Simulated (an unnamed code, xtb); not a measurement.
One start, two levels: CH9NSi2 (intended: SMILES CN[SiH2][SiH3]), positions of C1 and N2 exchanged.

```xyz
13

C      0.2648    -1.3243     0.3608
N     -0.9790    -1.1161     1.0985
Si     1.0638     0.2571     0.0499
Si    -0.0355     1.3686    -1.5474
H     -1.4497    -2.1002     1.3053
H     -0.7887    -0.6097     2.0711
H     -1.6947    -0.5185     0.4940
H      0.9095    -1.8702     0.9770
H      2.4427     0.0209    -0.4022
H      1.0938     1.0582     1.2831
H      0.6520     2.6396    -1.8193
H     -1.4092     1.6398    -1.0991
H     -0.0697     0.5550    -2.7716
```
Charge 0, spin multiplicity 1.

With GFN2-xTB (xtb) the first stationary point (minimum) lies 73.7 kJ/mol below the start; it keeps the bonding that the shown geometry already has, which is not the intended one; point group C1.

Question: What does PBE0/def2-TZVP, restricted (unnamed code) give from the same start?

Answer: The same connectivity: the first stationary point (minimum) lies 80.8 kJ/mol below the start; it keeps the bonding that the shown geometry already has, which is not the intended one; point group C1.
Bonds (Å): C1–N2 1.485, C1–Si3 1.798, C1–H8 1.085, N2–H5 1.020, N2–H6 1.029, N2–H7 1.025, Si3–Si4 2.353, Si3–H9 1.490, Si3–H10 1.515, Si4–H11 1.491, Si4–H12 1.511, Si4–H13 1.488; angles (°): N2–C1–Si3 117.9, N2–C1–H8 110.0, Si3–C1–H8 122.6, C1–N2–H5 111.3, C1–N2–H6 117.3, C1–N2–H7 108.0, H5–N2–H6 106.7, H5–N2–H7 106.3, H6–N2–H7 106.6, C1–Si3–Si4 103.9, C1–Si3–H9 109.6, C1–Si3–H10 123.0, Si4–Si3–H9 109.7, Si4–Si3–H10 105.6 (the first ones only). PBE0: Another start of this set ends 266.7 kJ/mol lower at this level (the intended structure, SMILES CN[SiH2][SiH3]; C1). Bonds are judged by distance (1.2 times the sum of covalent radii, 1.32 for bridging hydrogen, 1.5 where pieces are held stiffly; atoms across a flat four-ring of two O, N, S or halogen bridges, and doubly bridged s-block atoms, are not joined).
